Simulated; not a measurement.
Computed with an electronic-structure code on PBE0-D4/def2-TZVP structures; ΔE is electronic, products minus reactants. CCSD(T)/CBS adds triple-zeta CCSD(T) − MP2 to the extrapolated MP2 energy (def2 sets, frozen cores). DFT in def2-TZVPP. B3LYP here is the variant with VWN-RPA as its local correlation; programs differ in this. HSE06 is defined as in plane-wave codes. For Ga outer-core shells are correlated without core-valence functions, which leaves a few kJ/mol of doubt a bond. Scalar relativity is left out up to krypton. One conformer a species, not always the lowest. Close contacts that the SMILES don't draw, and that count in the energies: S···Ga 2.77 Å in `[F][GaH][CH2]S`.

Reaction (formal exchange of groups at a C–Si bond): `SC[SiH2]S` + `[F][GaH2]` → `[F][GaH][CH2]S` + `[SiH3]S`

```csv
level,ΔE (kJ/mol),difference from CCSD(T)/CBS
LDA (SPW92),8.5,3.7
PBE-D4,7.7,2.9
revPBE-D4,10.9,6.1
BLYP-D4,9.3,4.5
r2SCAN-D4,6.0,1.2
B97M-V,15.8,11.0
PBE0-D4,9.8,5.0
B3LYP-D4,10.3,5.5
r2SCAN0-D4,8.1,3.3
BHLYP-D4,11.6,6.8
CAM-B3LYP-D4,11.9,7.1
ωB97X-V,11.3,6.5
ωB97M-V,11.9,7.1
B2PLYP,5.6,0.8
PBE-QIDH,7.8,3.0
PBE,4.2,-0.6
revPBE,2.2,-2.6
BLYP,2.0,-2.8
r2SCAN,4.9,0.1
PBE0,6.5,1.7
r2SCANh,5.7,0.9
r2SCAN0,6.8,2.0
HSE06,6.3,1.5
BHLYP,7.9,3.1
CAM-B3LYP,8.5,3.7
LC-ωPBE,10.3,5.5
RPA@PBE/def2-TZVPP,1.7,-3.1
HF/def2-SVP,9.6,4.8
MP2/def2-SVP,6.6,1.8
CCSD/def2-SVP,5.7,0.9
CCSD(T)/def2-SVP,5.0,0.2
HF/def2-TZVPP,9.8,5.0
MP2/def2-TZVPP,5.9,1.1
CCSD/def2-TZVPP,5.1,0.3
CCSD(T)/def2-TZVPP,4.6,-0.2
HF/def2-QZVPP,11.2,6.4
MP2/def2-QZVPP,6.5,1.7
SCS-MP2/def2-QZVPP,6.5,1.7
MP2/CBS(def2),6.1,1.3
CCSD/CBS(def2),5.3,0.5
CCSD(T)/CBS,4.8,0
```

Largest T1 diagnostic among the species: 0.014.

The D4 term adds +5.6 kJ/mol with B3LYP and +3.3 kJ/mol with PBE0; it sums over pairs of atoms, weighted by their polarisabilities, and B3LYP, whose exchange is more repulsive, gets the larger term. From BLYP to BHLYP (50 % exact exchange), in def2-TZVPP and without D4, ΔE moves by +6.0 kJ/mol.

CCSD(T)/CBS has its own doubt, a few kJ/mol and more with outer-core shells, so smaller differences from it don't rank the levels.

Wall times of runs on species here (4 to 10 atoms): revPBE-D4/def2-TZVPP single point (4 runs), 1 to 2.9 s each; PBE0-D4/def2-TZVPP single point (4 runs), 2.4 to 4.7 s each; CAM-B3LYP-D4/def2-TZVPP single point (4 runs), 1.9 to 5.5 s each; wB97X-V/def2-TZVPP single point (4 runs), 3.3 to 12 s each; wB97M-V/def2-TZVPP single point (4 runs), 4.6 to 17 s each; PBE0-D4/def2-TZVP vibrational analysis (4 runs), 27 s to 3 min each. They ran on 2 to 4 threads of Arm Neoverse V1 or Arm Neoverse V2 (where recorded). Some hosts were shared, so the times are rough. The program was a development build.
